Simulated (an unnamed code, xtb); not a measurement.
**CH5ClGeSi: which of two conformers lies lower**

Structure a is `C[SiH2][Ge][Cl]`, a singlet and structure b is `C[SiH2][Ge][Cl]`, a singlet. Both are isolated molecules in the gas phase, relaxed with r2SCAN-D4/def2-SVP.

a (Å):

```xyz
9

C     0.1330    0.1209    0.7511
Cl    0.7592   -0.3594   -4.3378
Ge   -0.3956    0.8050   -2.8535
Si    0.6882   -0.4083   -0.9767
H    -0.9493   -0.0331    0.8871
H     0.3472    1.1867    0.9300
H     0.6550   -0.4612    1.5278
H     0.4097   -1.8692   -1.1812
H     2.1692   -0.2123   -1.1236
```

b (Å):

```yaml
atoms:
  - { symbol: C, position_ang: [-0.9052, -0.2076, 2.3947] }
  - { symbol: Cl, position_ang: [0.1049, 1.7110, -0.4851] }
  - { symbol: Ge, position_ang: [-1.4577, 0.3155, -1.2116] }
  - { symbol: Si, position_ang: [-1.2398, -1.1372, 0.7886] }
  - { symbol: H, position_ang: [-0.0697, 0.4944, 2.2507] }
  - { symbol: H, position_ang: [-0.6470, -0.9041, 3.2080] }
  - { symbol: H, position_ang: [-1.7887, 0.3712, 2.7065] }
  - { symbol: H, position_ang: [-2.4238, -2.0492, 0.9305] }
  - { symbol: H, position_ang: [-0.0671, -2.0163, 0.4433] }
```

Task: Estimate which is lower in electronic energy at CCSD(T)/def2-SVP + ΔMP2/def2-TZVPP, and by roughly how much.

Result: Too close to call at this level: CCSD(T)/def2-SVP + ΔMP2/def2-TZVPP gives E(b) − E(a) = −0.65 kcal/mol.

The same difference at several levels:

| level | geometry | E(b) − E(a) (kcal/mol) | departure from the last row (kcal/mol) | job, with rough time for the two |
| --- | --- | --- | --- | --- |
| r2SCAN-D4/def2-SVP | r2SCAN-D4/def2-SVP | −0.96 | −0.32 | optimisation, 58 s |
| HF/def2-SVP | r2SCAN-D4/def2-SVP | −0.42 | +0.23 | part of the CCSD(T) run |
| MP2/def2-SVP | r2SCAN-D4/def2-SVP | −0.87 | −0.22 | part of the CCSD(T) run |
| CCSD(T)/def2-SVP | r2SCAN-D4/def2-SVP | −0.83 | −0.18 | single point |
| CCSD(T)/def2-SVP + ΔMP2/def2-TZVPP | r2SCAN-D4/def2-SVP | −0.65 |  | single point, 26 s |

The largest departure from CCSD(T)/def2-SVP + ΔMP2/def2-TZVPP is that of r2SCAN-D4/def2-SVP, 0.32 kcal/mol. Levels run at GFN2-xTB geometries aren't shown. The last row adds to CCSD(T) the change of the MP2 difference between the two basis sets, here +0.18 kcal/mol.

With harmonic frequencies from r2SCAN-D4/def2-SVP (ideal gas, rigid rotor, one conformer each, 298.15 K, 1 atm): on the last row, ΔE + ΔZPE = −0.54 kcal/mol. A mode under 50 cm⁻¹ makes harmonic enthalpies and free energies unreliable, so none is given.

The correlated steps freeze 20 core orbitals; the filled d shell of Ge is correlated, in a basis made for valence electrons. Codes used: unnamed code; the last row on 2 threads of Intel(R) Xeon(R) 6975P-C (Granite Rapids) on a shared host.
